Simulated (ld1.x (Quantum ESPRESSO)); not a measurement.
## PW91 PAW dataset for rhodium (Rh), scalar-relativistic all-electron reference.

rhodium, PAW, made with ld1.x (Quantum ESPRESSO) 7.5 (PW91, scalar-relativistic). Core [Kr], reference 4d8 5s0 5p0 (charge +1). Waves: 5s (bound, empty): rcut 2.05, rcutus 2.70 bohr; 5s channel at 0.25 Ry: rcut 2.05, rcutus 2.70 bohr; 5p (bound, empty): rcut 1.90, rcutus 2.60 bohr; 5p channel at -0.15 Ry: rcut 1.90, rcutus 2.60 bohr; 4d (bound): rcut 1.25, rcutus 1.45 bohr; 4d channel at 0.2 Ry: rcut 1.25, rcutus 1.45 bohr. Local part: all-electron potential smoothed inside 1.20 bohr (lloc = -1). Core correction: Bessel-smoothed model core inside 1.30 bohr. Augmentation charge: BESSEL, radius 1.10 bohr.

All-electron outer shells of the reference configuration (PW91, scalar-relativistic, ld1.x):

```tsv
shell	level (eV)	outermost node (bohr)	outermost maximum (bohr)
4p	-58.22	0.47	0.94
4d	-13.65	0.46	1.14
5s	-10.86	1.19	2.51
5p	-6.30	1.34	3.26
```

(1) What does a ghost test show?

(2) Is the overlap operator S = 1 + Σ q|β⟩⟨β| positive definite (Bessel basis up to 400 Ry)?

Results:

(1) Ghost state, extra bound levels that the all-electron valence spectrum of the same l lacks: p at -75.8 eV (s not tested). A true bound ghost makes a file unfit for plane-wave use.

(2) No: its lowest eigenvalue is -0.009, in the s channel, so the generalised eigenproblem breaks down once the basis is large enough.

Test run stopped at test 1 of 7 (negative rho).

Its overlap operator is not positive definite in a basis up to 400 Ry (lowest eigenvalue s -0.01), so the file is unfit for use: the generalised eigenproblem breaks down once the basis is large enough, and its test numbers describe a broken file.

Run time: the run behind this took 1.1 s of wall time on one thread (processor not recorded).
